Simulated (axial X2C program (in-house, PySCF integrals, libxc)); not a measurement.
# Which molecule has these constants?

Calculated with an axial X2C code built on PySCF integrals, spin-free (one-electron X2C) or two-component (2c: spin–orbit coupling with atomic mean-field Coulomb and Gaunt terms, which also bring small scalar terms), in Dyall basis sets with cores contracted in-house; open shells are unrestricted.

A two-component PBE0 calculation in a Dyall 3-zeta basis gave Re = 2.050 Å, ωe = 522.4 cm⁻¹, De = 2.65 eV, dipole magnitude 3.12 D, Ω = 0.

Which molecule is it?
A. BeAt
B. LiAt
C. AtC
D. AtN
E. AtF

E. The others have AtC 2.140 Å and 578.2 cm⁻¹ (Ω = 1/2); BeAt 2.295 Å and 531.1 cm⁻¹ (Ω = 1/2); LiAt 2.494 Å and 449.2 cm⁻¹ (Ω = 0); AtN 2.096 Å and 527.2 cm⁻¹ (Ω = 1).

Each entry is the lowest single determinant of a limited PBE0 search at one distance. De goes to single-determinant-based atoms at the same level (for ions the charge split of lowest energy) and is withheld (n/a) where an atom does not fit its ground term or J level. Main or longest-lived isotopes. One determinant is a doubtful description, or other states lie close, for AtN; these need not be ground states, and all values refer to the states named. Some open-shell Ω = 0 determinants are out of reach, so the Ω given for AtN need not be the lowest component. With several unpaired electrons the Ω given is that of one determinant, not necessarily of the lowest component. Some light 2c atoms are not at their ground J level, so De misses part of their lowering (0.04 eV or less). The functionals have no current term, which raises determinants with orbital currents.

Timing: 5 timed runs behind this (inputs of 2 atoms) took 7.3 to 16 s of wall time each (median 9.1 s), on 1 to 2 threads of various AMD EPYC and Arm Neoverse processors. The hosts were shared with other jobs, which can slow a run.
